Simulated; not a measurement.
Species: Ne III. Configuration: [He] 2s1 2p4 3d1 (not the ground configuration). Method: scalar-relativistic Kohn-Sham, r2SCAN, spin-polarised, spherical densities, finite nucleus; open shells are filled with parallel spins first; meta-GGA in the generalised Kohn-Sham scheme; Fermi nuclear charge, rms radius 3.0055 fm; computed with a radial shooting solver on a logarithmic mesh with Libxc functionals.

Normalised radial functions P(r) = r R(r), r in bohr:

```
   r/bohr * 1s down (the largest magnitude, 2.26, reaches the edge; | marks zero)
  0.01047 |             *
  0.01331 |                *
  0.01706 |                    *
  0.02169 |                         *
  0.02779 |                              *
  0.03533 |                                    *
  0.04527 |                                          *
  0.05755 |                                               *
  0.07375 |                                                    *
  0.09375 |                                                      *
   0.1201 |                                                      *
    0.154 |                                                 *
   0.1957 |                                          *
   0.2508 |                                *
   0.3188 |                     *
   0.4086 |           *
   0.5194 |     *
   0.6656 | *
   0.8461 |*
    1.084 *
    1.378 *
    1.766 *
    2.245 *
    2.877 *
    3.687 *
    4.687 *
    6.007 *
    7.636 *
    9.785 *
```

1s down: eigenvalue -907.84 eV, 0 radial nodes, <r> = 0.157 bohr, 90 % of the charge inside 0.281 bohr.

Timing: the calculation behind this needed 0.08 s of wall time on one thread (processor not recorded).
